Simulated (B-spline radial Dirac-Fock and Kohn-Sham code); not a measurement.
## Md⁵⁺: non-radiative channels of the M3 vacancy

System: Md⁵⁺ in the configuration [Rn] 5f10.

The run's input, task.json:

```json
{"items": [{
  "Z": 101,
  "q": 5,
  "cfg": [[1, 0, 2], [2, 0, 2], [2, 1, 6], [3, 0, 2], [3, 1, 6], [3, 2, 10], [4, 0, 2], [4, 1, 6], [4, 2, 10], [4, 3, 14], [5, 0, 2], [5, 1, 6], [5, 2, 10], [5, 3, 10], [6, 0, 2], [6, 1, 6]],
  "A": 258,
  "rrms": 5.8921,
  "do": ["binding", "quiet", "decay"],
  "holes": ["K", "L1", "L2", "L3", "M1", "M2", "M3", "M4", "M5", "N1", "N2", "N3", "N4", "N5", "N6", "N7"]
}]}
```

Launch: `python xray_run.py task.json out`

Calculated with a radial finite-basis atomic code, using a relativistic independent-particle model: LDA orbitals of the hole state, radiative multipoles to third order, Auger rates from the Coulomb interaction with a continuum orbital, Dirac-Fock energies. Kinetic energies are configuration averages from the vacuum level; the two-hole energies are estimated from single-hole states.

```csv
transition,kinetic energy (eV),width (meV),share (%)
M3-M5N6,189.5,2990,24.9
M3-M5N7,211.4,3620,30.1
M3-M5O1,357.4,357,3.0
M3-M5O2,444.1,396,3.3
M3-M5O3,549.9,352,2.9
M3-N3N4,2901.2,222,1.8
M3-N3N5,2975.2,283,2.4
M3-N3N6,3391.6,224,1.9
M3-N3N7,3411.8,254,2.1
M3-N6N7,4219.1,272,2.3
```

Coster-Kronig rates are the weakest part of this model and often come out 1.5 to 2.5 times too large. The listed channels hold 75 % of the non-radiative rate. Summed by principal shells, of 12.0 eV in all: MMN 55.0 %, MNN 18.6 %, MMO 17.9 %, MNO 5.4 %, MMP 2.1 %, MNP 0.5 %.
